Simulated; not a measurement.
Problem. These are the eigenvalues of the occupied orbitals of an atom or ion with whole-number occupations (eV). Method: non-relativistic Kohn-Sham, LDA (Slater exchange, Perdew-Wang correlation), spin-unpolarised, spherical densities, point nucleus; computed with a radial shooting solver on a logarithmic mesh with Libxc functionals.

1s: -127807.0
2s: -29065.55
2p: -28553.72
3s: -12277.99
3p: -12084.20

Which element is it, and in what charge state? The configuration may be excited.

Solution. Z = 100, fermium, charge +86: Fm86+ in [Ne] 3s2 3p2. The list shows which subshells hold electrons but not how many an open one holds; the 1s level, -4696.8 hartree, gives Z - s = 96.9 by -(Z - s)^2/2, which with screening narrows Z to a few neighbours, and the depths of the outer levels then fix element, charge and occupations together.

The calculation behind this took 0.04 s of wall time on one thread (processor not recorded).
